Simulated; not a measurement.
Start from `C/C=C/C(=O)OCC` and change one atom or group to get `C=CC(=O)OCC`.

PBE0-D4/def2-TZVP geometries, multiplicity 1. Each molecule was computed in one conformer, which needn't be the lowest.

| property | `C/C=C/C(=O)OCC` |
| --- | --- |
| HOMO–LUMO gap (PBE0/def2-TZVPP) / eV | 6.73 |
| LUMO energy (PBE0/def2-TZVPP) / eV | -1.06 |
| LUMO energy (B3LYP/def2-TZVPP) / eV | -1.28 |
| HOMO energy (B3LYP/def2-TZVPP) / eV | -7.55 |
| HOMO–LUMO gap (B3LYP/def2-TZVPP) / eV | 6.27 |
| LUMO energy (PBE/def2-TZVPP) / eV | -2.01 |

Q: What does the change do to each property? (An estimate is asked.)

A: the program gave:
```
                             property  `C=CC(=O)OCC`  shift
 HOMO–LUMO gap (PBE0/def2-TZVPP) / eV           6.71  -0.02
   LUMO energy (PBE0/def2-TZVPP) / eV          -1.32  -0.26
  LUMO energy (B3LYP/def2-TZVPP) / eV          -1.55  -0.27
  HOMO energy (B3LYP/def2-TZVPP) / eV          -7.76  -0.21
HOMO–LUMO gap (B3LYP/def2-TZVPP) / eV           6.22  -0.05
    LUMO energy (PBE/def2-TZVPP) / eV          -2.28  -0.27
```

Positive LUMOs are unbound, so they and the gaps depend on the basis.

B3LYP here is the variant with VWN-RPA as its local correlation; programs differ in this.

Wall-clock times of runs on species here (15 to 18 atoms): PBE0-D4/def2-TZVPP single point (2 runs), 2.4 to 5.5 s each; PBE0-D4/def2-TZVP relaxation (2 runs), 18 to 34 s each. They ran on one NVIDIA H100 GPU, with 2 threads of AMD EPYC 7R13. The hosts and some GPUs were shared with other jobs. The program was a development build.
